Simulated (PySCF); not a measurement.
**Relaxation of triplet HMdS**

Method: PySCF, UPBE0, basis Md Stuttgart RSC 1997 with ECP60, S def2-TZVP, H def2-TZVP (scalar-relativistic core potentials, no spin–orbit coupling, density fitting). A (50,194) grid was used.

A hand-made bent start, of Cs symmetry, held to at least that symmetry:

```xyz
3
charge 0 multiplicity 3, angstrom
Md    0.2038    0.0000   -0.1509
S    -1.7048    0.0000    1.1855
H     1.8831    0.0000    1.0249
```

What does it relax to?

It ends at Cs with Md–H 2.007 Å, Md–S 2.581 Å; H–Md–S 113.0°. No frequency check is given, so it may be a saddle point.

How much energy is released, and in how many steps?

22.5 kJ/mol in 8 steps.

Open d and f shells are described by one determinant, and the ground state may have another occupation or spin. The pruned grid is coarse for the open f shell: energies are uncertain by about 2 kJ/mol and soft modes are noisy. No spin–orbit coupling is included, which matters more the heavier the element.

The relaxation took roughly 11 core-minutes on a shared host.
